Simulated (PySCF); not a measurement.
Computed properties of In(OH)(OMe)(NH2) (CH6InNO2), SMILES [NH2][In]([OH])[O]C

In(OH)(OMe)(NH2) (CH₆InNO₂), SMILES C[O][In]([OH])[NH2]. Coordinates come from a B3LYP-D3(BJ)/def2-SVP optimisation. The structure was generated by enumeration; whether it is a known compound was not checked. The def2 effective core potentials stand for the cores of In; spin–orbit coupling is left out. Other conformers were not sampled. All values are computed for the isolated molecule unless a solvent is named; none is compared with measurement here.

**Structure.** All 27 harmonic modes at B3LYP-D3(BJ)/def2-SVP (PySCF) are real, so it is a minimum. With heavy atoms numbered as in [In:1]([OH:2])([O:4][CH3:5])[NH2:9], the shortest bond between them is O4–C5 at 1.405 Å and the longest In1–N9 at 2.047 Å.

**Vibrations.** The strongest infrared lines (harmonic, unscaled, degenerate partners summed) lie at 1117 cm⁻¹ (226 km/mol, O 50 %, C 44 %), 2957 cm⁻¹ (128 km/mol, H 97 %), 477 cm⁻¹ (112 km/mol, N 51 %, H 40 %). The softest mode is at 29 cm⁻¹ and the zero-point energy is 49.1 kcal/mol.

**Electronic structure.** ωB97X/def2-TZVP (PySCF) places the frontier levels at -9.80 and 0.29 eV, a gap of 10.09 eV, and gives a dipole moment of 2.47 D and a mean polarisability of 61.3 bohr³. PBE/def2-TZVP (PySCF) at the same geometry gives -5.83 and -2.53 eV, so its gap is 6.79 eV narrower. An orbital gap is neither the optical nor the fundamental gap.

**Excitations.** TDA-CAM-B3LYP/def2-SVPD (PySCF) has S1 at 4.65 eV (267 nm, f = 0.011, weak); the most intense of the 10 singlets computed lies at 6.50 eV (f = 0.11). T1 (TDA) is at 4.11 eV, 0.54 eV under S1. TDA-PBE/def2-SVPD (PySCF) puts S1 at 3.40 eV. No vertical singlet excitation falls in the visible range (under 3.1 eV).
